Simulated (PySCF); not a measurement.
One group Y is varied and pulled off as a radical: Y-Sn(OCH3)3. Gas-phase values, no solvent. Each species was relaxed from one start; no search for lower structures was made at this level. In the def2 sets, heavy atoms carry core potentials. Strings in code marks are SMILES.

Delta-SCF ions had no search for a lower state. 

A: Y = but-3-enyl (`C=CC[CH2][Sn]([O]C)([O]C)[O]C`)
B: Y = cyclopentyl
C: Y = tert-butyl (`[Sn]([O]C)([C](C)(C)C)([O]C)[O]C`)
D: Y = vinyl (`C=[CH][Sn]([O]C)([O]C)[O]C`)
E: Y = 2,2,2-trifluoroethyl (`C[O][Sn]([CH2]C(F)(F)F)([O]C)[O]C`)

Q: Rank these by vertical ionisation energy (Delta-SCF) (lowest first), as PySCF with CAM-B3LYP-D3(BJ)/def2-SVP // PBE0-D3(BJ)/def2-SVP gives it.

A: C (9.11 eV), B (9.24 eV), A (9.39 eV), D (9.51 eV), E (9.80 eV)
